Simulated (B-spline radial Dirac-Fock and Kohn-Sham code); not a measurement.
**Binding energies of Sg¹⁵⁺ at several levels of theory**

System: the Sg¹⁵⁺ ion, configuration 1s2 2s2 2p6 3s2 3p6 3d10 4s2 4p6 4d10 4f14 5s2 5p6 5d10 5f5 6s2 6p6 (tabulated as the ground configuration, which this calculation does not bear out).

The density-functional columns are spherical, spin-unpolarised Dirac-Kohn-Sham results without Breit or QED terms: −ε is minus the orbital energy of the initial state and ΔSCF the difference of two total energies. The reference in the last column comes from Dirac-Fock ΔSCF + Breit + QED. All numbers are from a radial B-spline solver, in eV; a selection of levels is shown. For the 1s level of heavy atoms much of the gap between ΔSCF and the reference is the Breit and QED part, -1229.2 eV here; for other levels the error of the functional can be larger.

```
level    LDA −ε  LDA ΔSCF  Dirac-Fock
    K  165324.5  166326.9    165077.8
   L1   32980.2   33184.2     33166.6
   L2   32057.6   32330.4     32132.9
   L3   24097.0   24286.6     24265.7
   M1    8937.2    9004.0      9080.8
   M2    8494.4    8567.5      8604.0
   M3    6594.0    6653.5      6711.9
   M4    5896.7    5967.8      5987.4
   M5    5550.0    5617.1      5646.0
   N1    2700.9    2733.5      2792.7
   N2    2489.2    2522.3      2567.0
   N3    1958.2    1987.3      2034.4
   N4    1625.5    1655.3      1684.8
   N5    1534.8    1563.7      1593.8
   N6    1097.4    1128.3      1132.9
   N7    1071.2    1101.7      1107.5
   O1     894.2     913.0       935.3
   O2     801.9     820.5       835.2
   O3     651.0     667.8       686.1
   O4     513.9     530.0       534.6
   O5     490.7     506.4       511.5
 O6,7     324.6     338.9       336.7
   P1     361.7     373.2       376.5
   P2     325.5     336.6       334.0
   P3     282.8     292.7       290.7
```
